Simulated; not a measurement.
Program: an electronic-structure code.

input.yaml

```yaml
crystal:
  periodic: [false, false, false]
  atoms:
    - { symbol: Ga, position_ang: [-0.296317, -0.158996, 0.127022] }
    - { symbol: H, position_ang: [-0.254084, -1.161376, 1.344192] }
    - { symbol: O, position_ang: [1.369933, 0.293782, -0.567606] }
    - { symbol: H, position_ang: [2.090208, -0.317553, -0.374413] }
    - { symbol: H, position_ang: [-1.485021, 0.129377, -0.845179] }
    - { symbol: O, position_ang: [0.058994, 1.781479, 1.03296] }
    - { symbol: H, position_ang: [0.925129, 1.696612, 0.555366] }
    - { symbol: H, position_ang: [0.264958, 1.775375, 1.979057] }
basis:
  gaussian: { orbitals: def2-SVP }
hamiltonian:
  xc: b3lyp
neb:
  order_check: false
  images: 7
  f_tol: 0.05
  max_iterations: 8
  final_atoms:
    - { symbol: Ga, position_ang: [0.25180906, 0.32333959, -0.71306819] }
    - { symbol: H, position_ang: [-0.91870732, 0.56691246, 3.76396111] }
    - { symbol: O, position_ang: [1.93914166, 0.17104395, -1.29393501] }
    - { symbol: H, position_ang: [2.04758535, -0.3236993, -2.11599921] }
    - { symbol: H, position_ang: [-1.0235961, -0.24853229, -1.38625879] }
    - { symbol: O, position_ang: [0.12791645, 1.25035692, 0.81150578] }
    - { symbol: H, position_ang: [0.97774446, 1.57253747, 1.14247691] }
  initial_path: idpp
```

Command:

```bash
$ dft run input.yaml --threads 2 --pin off --max-ram 3072MiB --backend cpu --events-out ev --progress --plain --runs-dir out
```

**Question.** What does the program answer?

**Answer.** The input was rejected before any iteration.

```
Error: invalid value for `neb.final_atoms`: lists 7 atoms but crystal.atoms has 8 — the final endpoint must contain the same atoms in the same order
```

Time and hardware: the B3LYP/def2-SVP path search behind this (8 atoms in its input) lasted 0.03 s of wall time on 2 threads of Arm Neoverse N1. The host was shared, so the time is rough. The program was a development build.
